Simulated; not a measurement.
Species: Ac3+. Configuration: [Hg] 6p5 7d1 (not the ground configuration).

Calculated with a radial shooting solver on a logarithmic mesh with Libxc functionals: Dirac Kohn-Sham, PBEsol, spin-unpolarised, spherical densities, point nucleus; open shells are shared between the two j in proportion to 2j + 1.

Energy parts (eV):
part                       energy
total                  -701430.33
kinetic                 845982.67
electron-nucleus      -1796397.88
Hartree                 261041.47
exchange-correlation    -12056.59

Orbitals (lengths in bohr, moments of r in powers of bohr; r(90%) holds 90 % of the orbital's charge):
orbital	occ.	eigenvalue (eV)	<1/r>	r(90%)
1s1/2	2	-106886.2	116.0	0.0264
2s1/2	2	-19734.88	29.11	0.0938
2p1/2	2	-19007.35	29.01	0.0815
2p3/2	4	-15757.60	21.93	0.0945
3s1/2	2	-4942.077	10.62	0.228
3p1/2	2	-4612.516	10.51	0.220
3p3/2	4	-3870.484	8.647	0.244
3d3/2	4	-3343.456	8.551	0.219
3d5/2	6	-3190.412	8.162	0.226
4s1/2	2	-1249.512	4.541	0.484
4p1/2	2	-1102.814	4.428	0.488
4p3/2	4	-912.6218	3.784	0.539
4d3/2	4	-677.4567	3.600	0.551
4d5/2	6	-642.2132	3.463	0.566
4f5/2	6	-333.9474	3.180	0.587
4f7/2	8	-325.0693	3.129	0.595
5s1/2	2	-290.9786	1.985	1.01
5p1/2	2	-235.7632	1.871	1.07
5p3/2	4	-192.9404	1.635	1.18
5d3/2	4	-112.5742	1.406	1.38
5d5/2	6	-106.3581	1.356	1.42
6s1/2	2	-68.4247	0.8425	2.22
6p1/2	1.66667	-52.5214	0.7521	2.48
6p3/2	3.33333	-44.9915	0.6668	2.74
7d3/2	0.4	-12.1609	0.2356	7.50
7d5/2	0.6	-11.9590	0.2328	7.61

The highest occupied level is 7d5/2 at -11.959 eV. Summed over all electrons, <r^2> = 79.64 bohr^2, which gives a Langevin (diamagnetic) susceptibility term of -63.1 x 10^-6 cm^3/mol. The density falls to 0.001 e/bohr^3 at r = 3.69 bohr.

Run time: the run behind this needed 0.22 s on one thread (processor not recorded).
